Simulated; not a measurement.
Reactions of `N[SiH](F)[SiH](N)Cl`.

Gas-phase electronic energies from the program, PBE0-D4/def2-TZVP geometries. CCSD(T)/CBS adds triple-zeta CCSD(T) − MP2 to the extrapolated MP2 energy (def2 sets, frozen cores). This one scheme is used for every species. One conformer a species, not always the lowest.

(1) Order these by ΔE at CCSD(T)/CBS, lowest first. (Estimate.)
A. `N[Si@H](Cl)[Si@@H](N)F` + `N[SiH2]SS` → `N[SiH2]S[SiH](N)Cl` + `N[SiH](F)S`
B. `N[Si@H](Cl)[Si@@H](N)F` + CH₃OH → `CO[Si@@H](N)[Si@H](N)F` + HCl
C. `N[Si@H](Cl)[Si@@H](N)F` → `N[SiH](F)Cl` + `N[SiH]`
D. `N[Si@H](Cl)[Si@@H](N)F` + `C=N` → `C=N[SiH](N)Cl` + `N[SiH2]F`
E. `N[Si@H](Cl)[Si@@H](N)F` + H–F → `N[Si@H](F)[Si@@H](N)F` + HCl
F. `N[Si@H](Cl)[Si@@H](N)F` + CH₄ → `C[Si@H](N)[Si@@H](N)F` + HCl
G. `N[Si@H](Cl)[Si@@H](N)F` → `N[SiH](N)F` + `[SiH]Cl`
H. `N[Si@H](Cl)[Si@@H](N)F` + `C[SiH2]C(F)(F)F` → `C[Si@H](N)[Si@@H](N)F` + `FC(F)(F)[SiH2]Cl`

Largest T1 diagnostic: 0.015, for `N[SiH]`.

Answers

(1) A (-46.2 kcal/mol), D (-14.9 kcal/mol), E (-7.9 kcal/mol), B (+1.6 kcal/mol), H (+7.3 kcal/mol), F (+28.7 kcal/mol), C (+35.8 kcal/mol), G (+41.6 kcal/mol).

Wall-clock times of runs on species here: PBE0-D4/def2-TZVP vibrational analysis (16 runs), 1.2 s to 3.7 min each. They ran on 2 to 4 threads of various AMD EPYC and Arm Neoverse processors (where recorded), plus one NVIDIA H100 GPU for one of the runs. Some shared hosts and GPUs; development build.
